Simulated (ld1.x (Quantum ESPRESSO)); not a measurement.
## Pseudopotential generation for potassium: TM, PW91, scalar-relativistic.

potassium (K), norm-conserving Troullier–Martins (Kleinman–Bylander form), made with ld1.x (Quantum ESPRESSO) 7.5 (PW91, scalar-relativistic). Core [Ne], reference 3s2 3p6 3d1 4s0 4p0. Waves: 3p (bound): rc 1.35 bohr; 3d (bound): rc 4.20 bohr; 3s (bound): rc 1.70 bohr. Local part: the s channel. Core correction: none.

All-electron outer shells of the reference configuration (PW91, scalar-relativistic, ld1.x):

```csv
shell,level (eV),outermost node (bohr),outermost maximum (bohr)
2s,-355.03,0.11,0.32
2p,-281.89,–,0.26
3s,-36.85,0.48,1.07
3p,-20.34,0.45,1.15
4s,-3.09,1.58,3.78
4p,-1.49,1.86,6.01
3d,-0.63,–,7.71
```

Results:

| Property | Result |
| --- | --- |
| Cutoffs needed | 50 Ry and 70 Ry (the cutoffs (Ry, on a coarse ladder) from which the occupation-weighted sum of valence levels, in a spherical-Bessel basis at the reference potential, stays within 10 and 1 mRy of its value at 400 Ry) |
| Ghost test | no extra level below or beside the all-electron valence levels (p, d, s, f tested) (spherical-Bessel basis up to 400 Ry, 20 bohr box) |
| Largest excitation error | +399 meV (all-electron minus pseudo) for 3s1 3p6 3d0 4s1 4p0, out of 7 test configurations |

Generation and tests took about 3 s on one core of a shared server CPU.
